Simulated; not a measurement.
The numbers below are computed, except where a source is named.
The nuclear charge of the plutonium ion Pu2+ is varied continuously with 92 electrons held in [Rn] 5f6. Level of theory: scalar-relativistic Kohn-Sham, PBE, spin-unpolarised, spherical densities, finite nucleus; Fermi nuclear charge, rms radius 5.8948 fm (a radial shooting solver on a logarithmic mesh with Libxc functionals). By the Hellmann-Feynman theorem dE/dZ = E(electron-nucleus)/Z, the electronic potential at the nucleus (averaged over a nucleus of fixed radius). The scalar-relativistic energy here is not variational (the density holds large components alone), so the two differ by a part that grows with Z.

Z     E (hartree)  E(electron-nucleus)/Z (hartree)  HOMO  e(HOMO) (eV)  <r> HOMO (bohr)
93.5  -29146.0290                         -790.689    5f        -9.146            1.492
93.6  -29226.2242                         -792.130    5f       -10.288            1.467
93.7  -29306.5682                         -793.572    5f       -11.468            1.444
93.8  -29387.0612                         -795.014    5f       -12.686            1.422
93.9  -29467.7031                         -796.458    5f       -13.937            1.403
94    -29548.4943                         -797.903    5f       -15.221            1.384
94.1  -29629.4347                         -799.350    5f       -16.536            1.366
94.2  -29710.5246                         -800.797    5f       -17.879            1.350
94.3  -29791.7642                         -802.246    5f       -19.251            1.334
94.4  -29873.1535                         -803.697    5f       -20.650            1.319
94.5  -29954.6927                         -805.149    5f       -22.075            1.305
94.6  -30036.3821                         -806.602    5f       -23.525            1.291
94.7  -30118.2217                         -808.057    5f       -25.000            1.279
94.8  -30200.2118                         -809.514    5f       -26.498            1.266
94.9  -30282.3525                         -810.972    5f       -28.019            1.254
95    -30364.6441                         -812.432    5f       -29.563            1.243

The central difference of E at Z = 94 is -808.658 hartree, to compare with the third column; the second derivative is -14.9 hartree.

Timing: 16 timed runs behind this needed 0.17 to 0.19 s of wall time each (median 0.17 s), on one thread (processor not recorded).
